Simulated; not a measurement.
Correlation energies from several functionals, in hartree. Species: Re52+ [Ar] 3d5; Ca [Ar] 4s2; Bh [Rn] 5f14 6d5 7s2; Fe3+ [Ar] 3d5. Calculated with a radial shooting solver on a logarithmic mesh with Libxc functionals: non-relativistic Kohn-Sham, PBE, spin-polarised, spherical densities, point nucleus. Every spin shell is full or empty, so the densities are truly spherical. Functionals are evaluated on that one density, not self-consistently.

[
 {"functional": "PW92", "Re52+": "-2.9271", "Ca": "-1.5764", "Bh": "-11.543", "Fe3+": "-2.0229"},
 {"functional": "VWN5", "Re52+": "-2.9363", "Ca": "-1.5834", "Bh": "-11.588", "Fe3+": "-2.0332"},
 {"functional": "PZ", "Re52+": "-2.9199", "Ca": "-1.5739", "Bh": "-11.554", "Fe3+": "-2.0109"},
 {"functional": "Chachiyo", "Re52+": "-2.8920", "Ca": "-1.5489", "Bh": "-11.424", "Fe3+": "-1.9840"},
 {"functional": "P86", "Re52+": "-1.7333", "Ca": "-0.88923", "Bh": "-7.8097", "Fe3+": "-1.1618"},
 {"functional": "AM05", "Re52+": "-2.7068", "Ca": "-1.4325", "Bh": "-10.947", "Fe3+": "-1.8581"},
 {"functional": "OP (B88)", "Re52+": "-1.2291", "Ca": "-0.79641", "Bh": "-5.8187", "Fe3+": "-1.0195"},
 {"functional": "TPSS", "Re52+": "-1.2303", "Ca": "-0.77939", "Bh": "-6.9725", "Fe3+": "-1.0304"},
 {"functional": "revTPSS", "Re52+": "-1.2398", "Ca": "-0.79925", "Bh": "-7.0227", "Fe3+": "-1.0471"},
 {"functional": "SCAN", "Re52+": "-1.2280", "Ca": "-0.77301", "Bh": "-7.0509", "Fe3+": "-1.0187"},
 {"functional": "r2SCAN", "Re52+": "-1.2395", "Ca": "-0.78040", "Bh": "-7.0528", "Fe3+": "-1.0260"},
 {"functional": "B95", "Re52+": "-1.8512", "Ca": "-0.91181", "Bh": "-8.7275", "Fe3+": "-1.2262"},
 {"functional": "Tao-Mo", "Re52+": "-1.1732", "Ca": "-0.71722", "Bh": "-6.8544", "Fe3+": "-0.96922"}
]

Cost: 4 timed runs behind this took 0.19 to 0.52 s of wall time each, on one thread (processor not recorded).
